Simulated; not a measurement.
Reactions of `O[SiH2]CCl`.

Isolated molecules relaxed with PBE0-D4/def2-TZVP; ΔE leaves out vibrations. CCSD(T)/CBS adds triple-zeta CCSD(T) − MP2 to the extrapolated MP2 energy (def2 sets, frozen cores). This one scheme is used for every species. DFT in def2-TZVPP. For As, Ga, Ge outer-core shells are correlated without core-valence functions, which leaves a few kJ/mol of doubt a bond. Scalar relativity is left out up to krypton. One conformer a species, not always the lowest.

```
                                                              reaction  CCSD/CBS(def2) (kJ/mol)  PBE-D4 (kJ/mol)  PBE0-D4 (kJ/mol)  MP2/CBS(def2) (kJ/mol)  CCSD(T)/CBS(def2) (kJ/mol)
       `O[SiH2]CCl` + `[SiH3]C(Cl)Cl` → `O[SiH2]C([SiH3])Cl` + `ClCCl`                      -10              -10               -12                     -10                         -10
       `O[SiH2]CCl` + `[SiH3]C(Cl)Cl` → `[SiH3][SiH2]CCl` + `OC(Cl)Cl`                      150              110               121                     160                         147
                         `O[SiH2]CCl` + `OC=S` → `O[SiH2]OC=S` + `CCl`                     -106              -90               -96                    -106                        -104
    `O[SiH2]CCl` + `[NH2][GeH2][OH]` → `O[SiH2][NH][GeH2][OH]` + `CCl`                      -89              -81               -85                     -91                         -89
             `O[SiH2]CCl` + `CN[SiH2]O` → `CN([SiH2]O)[SiH2]O` + `CCl`                      -70              -64               -68                     -73                         -71
                 `O[SiH2]CCl` + `OC[AsH2]` → `OC[SiH2]CCl` + `O[AsH2]`                      112               96               103                     115                         110
               `O[SiH2]CCl` + `CO[SiH2]N` → `CO[SiH2]N[SiH2]O` + `CCl`                      -75              -68               -72                     -76                         -75
`O[SiH2]CCl` + `[Cl][GaH][GeH3]` → `ClC[SiH2][GeH3]` + `[OH][GaH][Cl]`                       54               44                49                      50                          51
               `O[SiH2]CCl` + `CO[SiH2]S` → `CO[SiH2]S[SiH2]O` + `CCl`                      -87              -94               -94                     -96                         -90
```

Largest T1 diagnostic: 0.018, for `OC=S`.

Wall-clock times of runs on species here (5 to 15 atoms): PBE-D4/def2-TZVPP single point (23 runs), 1.1 to 14 s each on 2 to 4 threads, plus one NVIDIA H100 GPU for 4 of the runs; PBE0-D4/def2-TZVPP single point (23 runs), 1.1 to 8 s each on 2 to 4 threads, plus one NVIDIA H100 GPU for 4 of the runs; PBE0-D4/def2-TZVP relaxation (23 runs), 6.5 to 87 s each on 2 to 4 threads, plus one NVIDIA H100 GPU for 6 of the runs; PBE0-D4/def2-TZVP vibrational analysis (15 runs), 12 s to 2.5 min each on 2 to 4 threads, plus one NVIDIA H100 GPU for one of the runs. They ran on various AMD EPYC, Arm Neoverse and Intel Xeon processors (where recorded). Some hosts and some GPUs were shared, and the program was a development build.
